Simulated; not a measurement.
Problem. Numerical settings for the californium ion Cf3+, [Rn] 5f9. All-electron calculation, scalar-relativistic Kohn-Sham, r2SCAN, spin-polarised, spherical densities, finite nucleus; open shells are filled with parallel spins first (spin-orbit coupling, left out, can overturn this in heavy ions); meta-GGA in the generalised Kohn-Sham scheme; Fermi nuclear charge, rms radius 5.84 fm (estimated from 0.836 A^(1/3) + 0.57 fm). Program: a radial shooting solver on a logarithmic mesh with Libxc functionals. The defaults (mesh step 0.008 in ln r, mesh end at 40 bohr or more with all orbitals vanishing there, Anderson mixing 0.5 over 9 steps, residual threshold near 1e-9 with the energy settled to 1e-9 hartree or 1e-11 of itself, here a cap of 99 iterations) give E = -32915.422 hartree and 5f at -30.359 eV in 13 iterations. Times are rough (one thread of a shared host). One setting is changed at a time: mesh step in ln r 0.03; mesh step in ln r 0.012; mesh step in ln r 0.08; mesh end (bohr) 1; mesh end (bohr) 5; residual threshold 0.001; residual threshold 1e-05; mixing 1; linear mixing, mixing 0.5; linear mixing, mixing 0.05; mixing history 2; iteration cap 8. Which runs fail to converge, and which converge to a wrong energy?

Solution. Not converged within the cap: mesh step in ln r 0.08; linear mixing, mixing 0.05; iteration cap 8. Settled on a wrong energy, with an occupied level pushed above zero by the early mesh end: mesh end (bohr) 1 (+351 hartree). Apart from these: settings that end as converged yet miss the energy by more than 1 mhartree: mesh end (bohr) 5 (+0.00172 hartree).

Time and hardware: 13 timed runs behind this (4 unconverged or failed) lasted 0.02 to 3.6 s of wall time each (median 0.3 s), on one thread of Arm Neoverse V1. The machines were shared, so the times are rough.
